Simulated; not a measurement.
Values are calculated unless marked as measured or tabulated.
All-electron atom: Ts in [Rn] 5f14 6d10 7s2 7p5 (a chosen configuration; the ground configuration is not known). Level of theory: Dirac Kohn-Sham, LDA (Slater exchange, Perdew-Zunger correlation), spin-unpolarised, spherical densities, finite nucleus; open shells are shared between the two j in proportion to 2j + 1; Fermi nuclear charge, rms radius 6.13 fm (estimated from 0.836 A^(1/3) + 0.57 fm) (a radial shooting solver on a logarithmic mesh with Libxc functionals). Some entries of the table are withheld. Estimate them.

| orbital | occ. | eigenvalue (Ry) | <r> (bohr) |
|---|---|---|---|
| 1s1/2 | 2 | -15879.05 | 0.008997 |
| 2s1/2 | 2 | -3300.750 | 0.03682 |
| 2p1/2 | 2 | -3234.887 | 0.02802 |
| 2p3/2 | 4 | -2205.166 | 0.04238 |
| 3s1/2 | 2 | -894.3886 | 0.09845 |
| 3p1/2 | 2 | -858.3808 | 0.09032 |
| 3p3/2 | 4 | -607.4459 | 0.1159 |
| 3d3/2 | 4 | -547.1615 | 0.09852 |
| 3d5/2 | 6 | -506.9116 | 0.1053 |
| 4s1/2 | 2 | -261.8691 | 0.2114 |
| 4p1/2 | 2 | -243.3641 | 0.2061 |
| 4p3/2 | 4 | -170.7762 | 0.2523 |
| 4d3/2 | 4 | -141.1554 | 0.2431 |
| 4d5/2 | 6 | -130.0608 | 0.2550 |
| 4f5/2 | 6 | -91.30698 | 0.2337 |
| 4f7/2 | 8 | -87.99397 | 0.2392 |
| 5s1/2 | 2 | -71.63567 | (1) |
| 5p1/2 | 2 | -63.01780 | 0.4188 |
| 5p3/2 | 4 | -41.45327 | 0.5072 |
| 5d3/2 | 4 | -28.69727 | 0.5307 |
| 5d5/2 | 6 | -25.75558 | 0.5557 |
| 6s1/2 | 2 | (2) | 0.8248 |
| 6p1/2 | 2 | -11.59993 | (3) |
| 5f5/2 | 6 | -10.47687 | 0.6201 |
| 5f7/2 | 8 | -9.80322 | 0.6346 |
| 6p3/2 | 4 | -6.55385 | (4) |
| 6d3/2 | 4 | -2.51902 | 1.308 |
| 6d5/2 | 6 | -2.05647 | 1.396 |
| 7s1/2 | 2 | -1.77456 | 1.886 |
| 7p1/2 | 1.66667 | -0.93652 | 2.205 |
| 7p3/2 | 3.33333 | -0.36724 | 3.137 |

Answer. 
(1) 5s1/2 <r> (bohr): 0.4148
(2) 6s1/2 eigenvalue (Ry): -14.94912
(3) 6p1/2 <r> (bohr): 0.8668
(4) 6p3/2 <r> (bohr): 1.081

The run behind this took 0.27 s of wall time on one thread (processor not recorded).
